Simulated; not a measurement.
Two isomers of CH7ClOSi2: A = `C[SiH2]O[SiH2]Cl`, B = `O[SiH2]C[SiH2]Cl`.

Computed with an electronic-structure code on PBE0-D4/def2-TZVP structures; ΔE is electronic, products minus reactants. CBS: MP2 limit from def2 TZ/QZ plus the TZ coupled-cluster correction, frozen cores. DFT in def2-TZVPP. B3LYP here is the variant with VWN-RPA as its local correlation; programs differ in this. Each species was taken in one conformer, which may not be the lowest.

A:

```xyz
12

C    -0.1656    1.6478   -0.9786
Si   -0.3977    0.8821    0.6960
O     0.4909   -0.5023    0.8271
Si    0.5662   -2.0679    0.4347
Cl    0.0737   -2.3311   -1.5459
H    -0.5059    0.9709   -1.7655
H    -0.7389    2.5760   -1.0529
H     0.8862    1.8820   -1.1583
H    -1.8304    0.5538    0.9297
H     0.0735    1.7891    1.7725
H     1.9522   -2.5426    0.6176
H    -0.4042   -2.8579    1.2236
```

B:

```xyz
12

O     1.787    0.711   -0.995
Si    0.813    1.239    0.228
C    -0.346   -0.104    0.817
Si   -1.084   -1.104   -0.565
Cl   -2.588   -2.317    0.165
H     2.517    0.130   -0.780
H     1.627    1.731    1.374
H     0.026    2.353   -0.352
H    -1.158    0.369    1.382
H     0.172   -0.782    1.503
H    -1.692   -0.231   -1.596
H    -0.074   -1.996   -1.180
```

(1) Which isomer does CCSD(T)/CBS put lower? Give the gap. (Best estimate.)

(2) Give E(B) − E(A) in kJ/mol with HF/def2-TZVPP, r2SCAN-D4, ωB97M-V, CCSD/def2-TZVPP, B3LYP-D4, B3LYP, PBE-D4. (An estimate is asked.)

Largest T1 diagnostic: 0.010.

## Answers

(1) The calculation gave: A, by 113.0 kJ/mol.

(2) Computed: HF/def2-TZVPP 133.6, r2SCAN-D4 112.1, ωB97M-V 111.4, CCSD/def2-TZVPP 115.7, B3LYP-D4 117.7, B3LYP 118.0, PBE-D4 100.6. None reverses the order clearly.

From PBE to PBE0 (25 % exact exchange), in def2-TZVPP and without D4, E(B) − E(A) moves by +4.2 kJ/mol. In def2-TZVPP, CCSD(T) changes the Hartree–Fock value by −20.9 kJ/mol (the triples alone add −2.9 kJ/mol) and MP2 changes it by −20.7 kJ/mol.

Wall times of runs on species here (12 atoms): PBE-D4/def2-TZVPP single point (2 runs), 3.4 to 5.5 s each; r2SCAN-D4/def2-TZVPP single point (2 runs), 7.5 to 11 s each; B3LYP-D4/def2-TZVPP single point (2 runs), 8.5 to 12 s each; wB97M-V/def2-TZVPP single point (2 runs), 17 to 25 s each; PBE0-D4/def2-TZVP relaxation (2 runs), 67 s to 3.2 min each; PBE0-D4/def2-TZVP vibrational analysis, 5.6 min. They ran on 4 threads of Arm Neoverse N1 or Arm Neoverse V2. The hosts were shared, and the program was a development build.
